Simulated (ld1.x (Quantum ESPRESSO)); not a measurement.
Building the TM potential for uranium (U) (PBE, scalar-relativistic).

ld1.x (Quantum ESPRESSO) 7.5 input, shortened:

```
&input
   title='U', zed=92., rel=1, dft='PBE', iswitch=3,
   config='[Rn] 5f3 6d1 7s1 7p1'
 /
 &inputp
   pseudotype=2, tm=.true., lloc=0,
   nlcc=.false.
 /
4
6P  2  1   6.00   0.00  3.10  3.10  0.0
6D  3  2   1.00   0.00  3.85  3.85  0.0
5F  4  3   3.00   0.00  1.25  1.25  0.0
6S  1  0   2.00   0.00  1.75  1.75  0.0
 &test
   configts(1)='5f3 6s2 6p6 6d1 7s1 7p1'
 /
```

Occupied shells without a wave of their own: 7p, 7s. They enter only through the test configuration that unscreens the potential.

Problem. Does this generation succeed?

Solution. No. ld1.x (Quantum ESPRESSO) 7.5 stopped with "run_pseudo: Errors in PS-KS equation": the pseudo-atom solver did not find the valence states with the expected number of nodes, which is the usual sign of a ghost state. Before that it printed "Warning: n=2, l=1 expected 0 nodes, found 1".

The calculation behind this lasted 0.83 s of wall time on one thread (processor not recorded).
